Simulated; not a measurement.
CH5NSiTe (`N=C([SiH3])[TeH]`) at its PBE0-D4/def2-TZVP geometry, where that method's forces vanish. Charge 0, multiplicity 1. Te: def2 effective core potential.

```xyz
9

N    -1.6456    0.6907   -0.8927
C    -0.8431    0.1217   -0.0993
Si    1.0440    0.0795   -0.2317
Te   -1.7200   -0.8932    1.5567
H    -1.1551    1.1552   -1.6599
H     1.5040   -1.3271   -0.3421
H     1.6420    0.6999    0.9764
H     1.4168    0.8469   -1.4507
H    -0.2429   -1.3734    2.1434
```

(1) What forces (eV/Å) does PBE-D4/def2-TZVPP give on these atoms in the Gaussian-basis code of the program? (Estimate.)

Answers

(1) The program gave:
```
N1  -0.673  0.245 -0.307
C2   0.478 -0.229  0.303
Si3 -0.013 -0.021  0.034
Te4 -0.343 -0.089  0.173
H5   0.130  0.168 -0.273
H6   0.070 -0.148 -0.013
H7   0.085  0.065  0.125
H8   0.043  0.080 -0.128
H9   0.224 -0.071  0.086
```

Wall times of runs on this molecule (9 atoms): PBE-D4/def2-TZVPP single point, 2.3 s; PBE0-D4/def2-TZVPP single point, 2.8 s; PBE0-D4/def2-TZVP relaxation, 38 s. They ran on 4 threads of Arm Neoverse V1. The hosts were shared, and the program was a development build.
